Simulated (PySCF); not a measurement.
Intended: C4H5, charge -1, singlet, at a GFN2-xTB geometry (in this run its highest filled SCF level lies above zero, so its values depend strongly on the basis, on diffuse functions most of all), PySCF with CAMB3LYP/STO-3G.

Input for PySCF:
```python
from pyscf import gto, scf, dft

mol = gto.M(
    atom='''
C     0.681378    1.872858    0.016450
C     0.625982    0.509039    0.003613
C    -0.527155   -0.342904   -0.002228
C    -0.546740   -1.686648   -0.014945
H    -0.390157    2.282348    0.022423
H     1.581379   -0.039362   -0.003452
H    -1.491252    0.172628    0.004542
H     0.366432   -2.267594   -0.022237
H    -1.467193   -2.262090   -0.018615
''',
    basis='sto-3g',
    charge=-1,
    spin=0,
    verbose=4,
)

mf = dft.RKS(mol)
mf.xc = 'camb3lyp'
mf.max_cycles = 200
mf.conv_tol = 1e-2
mf.kernel()
mf.analyze()
```

It wrote (shortened):

```
PySCF version 2.14.0

[INPUT] verbose = 4
[INPUT] num. atoms = 9
[INPUT] num. electrons = 30
[INPUT] charge = -1
[INPUT] spin (= nelec alpha-beta = 2S) = 0
[INPUT] symmetry False subgroup None
[INPUT] Mole.unit = angstrom
[INPUT] Symbol           X                Y                Z      unit          X                Y                Z       unit  Magmom
[...]
nuclear repulsion = 96.2818763955769
number of shells = 17
number of NR pGTOs = 75
number of NR cGTOs = 25
basis = sto-3g
ecp = {}

******** <class 'pyscf.dft.rks.RKS'> ********
method = RKS
initial guess = minao
damping factor = 0
level_shift factor = 0
DIIS = <class 'pyscf.scf.diis.CDIIS'>
diis_start_cycle = 1
diis_space = 8
diis_damp = 0
SCF conv_tol = 0.01
SCF conv_tol_grad = None
SCF max_cycles = 50
direct_scf = True
direct_scf_tol = 1e-13
XC library pyscf.dft.libxc version 7.1.2
    S. Lehtola, C. Steigemann, M. J. T. Oliveira, and M. A. L. Marques,  SoftwareX 7, 1–5 (2018)
XC functionals = camb3lyp
    T. Yanai, D. P. Tew, and N. C. Handy,  Chem. Phys. Lett. 393, 51 (2004)
radial grids:
    Treutler-Ahlrichs [JCP 102, 346 (1995); DOI:10.1063/1.469408] (M4) radial grids

becke partition: Becke, JCP 88, 2547 (1988); DOI:10.1063/1.454033
pruning grids: <function nwchem_prune>
grids dens level: 3
symmetrized grids: False
atomic radii adjust function: <function treutler_atomic_radii_adjust>
small_rho_cutoff = 0
<class 'pyscf.dft.rks.RKS'> does not have attributes  max_cycles
Set gradient conv threshold to 0.1
Initial guess from minao.
tot grids = 105512
init E= -153.68243435192
[...]
cycle= 1 E= -153.082760358106  delta_E=  0.6  |g|= 0.393  |ddm|= 3.96
[...]
cycle= 2 E= -153.115315134705  delta_E= -0.0326  |g|= 0.324  |ddm|= 1.13
[...]
cycle= 3 E= -153.153948471068  delta_E= -0.0386  |g|= 0.0498  |ddm|= 0.562
[...]
cycle= 4 E= -153.154917666394  delta_E= -0.000969  |g|= 0.0189  |ddm|= 0.0932
[...]
Extra cycle  E= -153.154934922835  delta_E= -1.73e-05  |g|= 0.0171  |ddm|= 0.0477
converged SCF energy = -153.154934922835
**** SCF Summaries ****
Total Energy =                        -153.154934922835480
Nuclear Repulsion Energy =              96.281876395576873
One-electron Energy =                 -404.765967869511030
Two-electron Energy =                  155.329156551098663
Two-electron Coulomb Energy =          179.242244208439161
DFT Exchange-Correlation Energy =      -23.913087657340483
HOMO-LUMO gap [eV] =                     6.630679266893338
**** MO energy ****
[...]
 ** Mulliken pop on meta-lowdin orthogonal AOs  **
 ** Mulliken pop  **
[...]
 ** Mulliken atomic charges  **
charge of    0C =     -0.39126
charge of    1C =     -0.20396
charge of    2C =     -0.06105
charge of    3C =     -0.21665
charge of    4H =     -0.09067
charge of    5H =     -0.03598
charge of    6H =      0.00775
charge of    7H =      0.00094
charge of    8H =     -0.00912

WARN: System has nonzero charge -1; the dipole moment is origin-dependent.
Location of origin: [0. 0. 0.]

Dipole moment(X, Y, Z, Debye): -2.49178, -4.08826, -0.03395
```

### Question
Why isn't this the intended calculation, and what should change?

### Answer
mf.max_cycles is no attribute (max_cycle is), and conv_tol is loose. The run ends without an error, but with the wrong result: -153.15493 Eh against -153.15504 Eh for the correct input (0.063 kcal/mol). Mend: drop both lines.
```diff
 mf.xc = 'camb3lyp'
-mf.max_cycles = 200
-mf.conv_tol = 1e-2
 mf.kernel()
```
